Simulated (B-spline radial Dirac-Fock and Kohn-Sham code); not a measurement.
## Electron momentum distribution of Db: Compton profiles

System: the Db atom, 1s2 2s2 2p6 3s2 3p6 3d10 4s2 4p6 4d10 4f14 5s2 5p6 5d10 5f14 6s2 6p6 6d3 7s2 (predicted ground configuration).

These are calculated numbers from a radial B-spline solver; the model is the impulse approximation on Dirac-Fock densities. pz is in atomic units of momentum; subshell profiles are per electron, for a selection of subshells; open shells are spread over both j values by their weights.

| pz | J total | J 2s1/2 | J 4f5/2 | J 6p3/2 | J 7s1/2 |
| --- | --- | --- | --- | --- | --- |
| 0.3 | 11.49 | 0.0216 | 0.0371 | 0.352 | 0.664 |
| 0.4 | 10.82 | 0.0216 | 0.0371 | 0.348 | 0.379 |
| 0.5 | 10.29 | 0.0216 | 0.0371 | 0.339 | 0.198 |
| 0.6 | 9.879 | 0.0216 | 0.0371 | 0.327 | 0.104 |
| 0.8 | 9.197 | 0.0216 | 0.0371 | 0.288 | 0.0546 |
| 1 | 8.529 | 0.0216 | 0.0371 | 0.236 | 0.0527 |
| 1.2 | 7.869 | 0.0215 | 0.0371 | 0.181 | 0.0462 |
| 1.4 | 7.270 | 0.0215 | 0.0371 | 0.129 | 0.0340 |
| 1.6 | 6.765 | 0.0215 | 0.0371 | 0.0875 | 0.0220 |
| 1.8 | 6.356 | 0.0215 | 0.0371 | 0.0571 | 0.0131 |
| 2 | 6.025 | 0.0214 | 0.0371 | 0.0372 | 0.00780 |
| 2.5 | 5.388 | 0.0213 | 0.0371 | 0.0179 | 0.00376 |
| 3 | 4.823 | 0.0212 | 0.0371 | 0.0161 | 0.00360 |
| 4 | 3.693 | 0.0209 | 0.0370 | 0.0125 | 0.00210 |
| 5 | 2.796 | 0.0206 | 0.0367 | 0.00559 | 0.000734 |
| 7 | 1.890 | 0.0196 | 0.0344 | 0.00174 | 0.000423 |
| 10 | 1.271 | 0.0177 | 0.0266 | 0.00110 | 0.000138 |
| 15 | 0.6656 | 0.0139 | 0.0118 | 0.000200 | 5.44e-05 |
| 20 | 0.3868 | 0.0101 | 0.00420 | 0.000161 | 2.12e-05 |
| 30 | 0.1603 | 0.00428 | 0.000485 | 2.28e-05 | 5.34e-06 |
| 40 | 0.07941 | 0.00156 | 6.59e-05 | 1.40e-05 | 3.37e-06 |
| 60 | 0.02687 | 0.000504 | 2.35e-06 | 7.18e-06 | < 1e-6 |
| 100 | 0.006862 | 0.000402 | < 1e-6 | < 1e-6 | < 1e-6 |

Question: What is the peak value J(0), and which subshell contributes most to it?

Answer: J(0) = 13.14. The 7s1/2 subshell gives the largest part, 22 %.

Mean momentum ⟨p⟩ by subshell (a.u.): 1s1/2 148, 2s1/2 52.3, 2p1/2 67.0, 2p3/2 48.4, 3s1/2 25.1, 3p1/2 29.8, 3p3/2 24.2, 3d3/2 29.1, 3d5/2 27.6, 4s1/2 13.5, 4p1/2 15.2, 4p3/2 13.0, 4d3/2 14.7, 4d5/2 14.1, 4f5/2 15.7, 4f7/2 15.5, 5s1/2 7.10, 5p1/2 7.69, 5p3/2 6.60, 5d3/2 6.86, 5d5/2 6.56, 5f5/2 5.83, 5f7/2 5.66, 6s1/2 3.08, 6p1/2 3.14, 6p3/2 2.45, 6d3/2 1.71, 6d5/2 1.57, 7s1/2 0.785.
